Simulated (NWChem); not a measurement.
```csv
,SMILES,formula,geometry optimised at
A,[BeH][O]C,CH4BeO,PBE0/def2-SVP
B,O([TeH])C,CH4OTe,PBE0/def2-SVP
C,C[O][CdH],CH4CdO,PBE0/def2-SVP
D,[OH][SnH2][Cl],SnH3OCl,PBE0/def2-SVP
```

Q: Rank by vertical ionisation energy (ΔSCF), lowest first, as NWChem gives it at PBE/def2-SVP; def2 core potentials past Kr. Flexible species stand in one conformer each, which need not be the lowest.

A: B (8.43 eV), C (9.04 eV), D (10.02 eV), A (10.53 eV)
